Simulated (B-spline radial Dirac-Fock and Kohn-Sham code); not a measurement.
## Two-hole binding energies of Ac⁴³⁺

System: Ac⁴³⁺, configuration [Kr] 4d10.

The computed values come from an atomic code on a B-spline grid: Dirac-Fock (average of configuration) total-energy differences with a finite nucleus, the Breit interaction including its frequency dependence, and self-energy and vacuum-polarisation corrections. U is the two-hole binding energy less the two single-hole energies, the effective repulsion of the holes after relaxation. Each two-hole energy is an average over J within one jj subconfiguration.

```
          holes  E(a) (eV)  E(b) (eV)  E(ab) (eV)  U (eV)
           1s⁻²   108680.9   108680.9    219321.4  1959.7
   1s⁻¹ 2p1/2⁻¹   108680.9    21013.4    130331.8   637.6
   1s⁻¹ 2p3/2⁻¹   108680.9    17803.0    126968.6   484.8
           2s⁻²    21784.9    21784.9     43926.5   356.8
   2s⁻¹ 2p1/2⁻¹    21784.9    21013.4     43144.8   346.6
        2p1/2⁻²    21013.4    21013.4     42480.9   454.1
2p1/2⁻¹ 2p3/2⁻¹    21013.4    17803.0     39191.3   375.0
   2s⁻¹ 3d5/2⁻¹    21784.9     5124.6     27086.5   177.0
2p1/2⁻¹ 3p3/2⁻¹    21013.4     5817.1     27003.7   173.3
2p1/2⁻¹ 3d3/2⁻¹    21013.4     5277.6     26474.1   183.1
2p3/2⁻¹ 3p1/2⁻¹    17803.0     6569.9     24557.1   184.3
        3p1/2⁻²     6569.9     6569.9           ?       ?
        3d3/2⁻²     5277.6     5277.6     10702.9   147.7
        3d5/2⁻²     5124.6     5124.6     10393.0   143.8
```

Q: Give the missing two-hole energy and U.

A: E(ab) = 13288.0 eV and U = 148.1 eV.
